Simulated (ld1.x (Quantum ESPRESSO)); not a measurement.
## Plane-wave convergence, TM potential for Ra

* Element: Ra (Z = 88)
* Generator: ld1.x (Quantum ESPRESSO) 7.5
* Type: norm-conserving Troullier–Martins (Kleinman–Bylander form)
* Functional: LDA (PZ)
* Relativity: fully relativistic
* Frozen core: [Rn]
* Valence charge: 2
* Reference configuration: 6d0 7s2 7p0
* Partial waves: 7p (bound, empty): rc 4.20 bohr; 6d (bound, empty): rc 3.95 bohr; 7s (bound): rc 3.10 bohr
* Local potential: the s channel
* Core correction: Bessel-smoothed model core, default radius (core density twice the valence density)

Open shells are filled in proportion to 2j + 1 (rel_dist='average').

The pseudo-atom Hamiltonian at the reference potential is diagonalised in spherical Bessel functions j_l(qr) that vanish at 20 bohr, with q² up to the cutoff. All-electron valence levels (Ry): 7p1/2 -0.1004, 7p3/2 -0.0706, 6d3/2 -0.1164, 6d5/2 -0.0987, 7s -0.2515.

Task: How do the lowest levels (Ry) of each channel move with the cutoff, and are there ghosts?

Result:

```
cutoff (Ry)  p1/2 #1  p3/2 #1  p3/2 #2  d3/2 #1  d3/2 #2  d5/2 #1  d5/2 #2     s #1    f #1    f #2  Σ f·Δε (mRy)
          8  -0.1002  -0.0702   0.0576  -0.1162   0.0487  -0.0987   0.0517  -0.2502  0.0863  0.1893           2.5
         10  -0.1003  -0.0702   0.0575  -0.1164   0.0487  -0.0987   0.0517  -0.2504  0.0863  0.1893           2.3
         12  -0.1003  -0.0703   0.0575  -0.1164   0.0487  -0.0987   0.0517  -0.2507  0.0863  0.1893           1.6
         15  -0.1003  -0.0703   0.0575  -0.1164   0.0487  -0.0987   0.0517  -0.2511  0.0863  0.1893           0.9
         18  -0.1003  -0.0704   0.0575  -0.1164   0.0487  -0.0987   0.0517  -0.2511  0.0863  0.1893           0.8
         21  -0.1003  -0.0704   0.0575  -0.1164   0.0487  -0.0987   0.0517  -0.2512  0.0863  0.1893           0.5
        400  -0.1003  -0.0704   0.0574  -0.1164   0.0487  -0.0987   0.0517  -0.2515  0.0863  0.1893           0.0
```

Result: no extra level below or beside the all-electron valence levels (p1/2, p3/2, d3/2, d5/2, s, f tested); 10 mRy is reached at 8 Ry and 1 mRy at 15 Ry.

Time and hardware: the run behind this took 1.8 s on one thread (processor not recorded).
